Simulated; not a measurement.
`CBC[SiH2]S` and `NC[SiH2]S` differ in one atom or group.

PBE0-D4/def2-TZVP geometries, multiplicity 1. Each molecule was computed in one conformer, which needn't be the lowest.

```csv
property,`CBC[SiH2]S`
HOMO energy (PBE0/def2-TZVPP) / eV,-7.38
size of the dipole moment (ωB97M-V/def2-TZVPP) / D,1.50
LUMO energy (B3LYP/def2-TZVPP) / eV,-0.98
LUMO energy (ωB97M-V/def2-TZVPP) / eV,1.12
size of the dipole moment (PBE/def2-TZVPP) / D,1.42
HOMO energy (B3LYP/def2-TZVPP) / eV,-7.14
```

Problem. Give the same properties after the change, and the shifts. (Best estimate.)

Solution. The program gave:
| property | `NC[SiH2]S` | shift |
| --- | --- | --- |
| HOMO energy (PBE0/def2-TZVPP) / eV | -7.00 | 0.38 |
| size of the dipole moment (ωB97M-V/def2-TZVPP) / D | 2.47 | 0.97 |
| LUMO energy (B3LYP/def2-TZVPP) / eV | 0.11 | 1.09 |
| LUMO energy (ωB97M-V/def2-TZVPP) / eV | 2.02 | 0.90 |
| size of the dipole moment (PBE/def2-TZVPP) / D | 2.48 | 1.06 |
| HOMO energy (B3LYP/def2-TZVPP) / eV | -6.78 | 0.36 |

With PBE0 the HOMO rises by 0.38 eV and the LUMO rises by 1.19 eV, so the gap widens by about 0.81 eV. PBE moves the HOMO by 0.60 eV and ωB97M-V by 0.25 eV. Dipoles are sizes alone; their direction can turn.

Positive LUMOs are unbound, so they and the gaps depend on the basis.

B3LYP here is the variant with VWN-RPA as its local correlation; programs differ in this.

Wall times of runs on species here (11 to 14 atoms): PBE0-D4/def2-TZVPP single point (2 runs), 2.6 to 5.5 s each; wB97M-V/def2-TZVPP single point (2 runs), 10 to 19 s each; B97M-V/def2-TZVPP single point, 15 s; PBE0-D4/def2-TZVP relaxation (2 runs), 27 to 69 s each; PBE0-D4/def2-TZVP vibrational analysis, 4.5 min. They ran on 4 threads of Arm Neoverse V1 or Arm Neoverse V2. The hosts were shared, and the program was a development build.
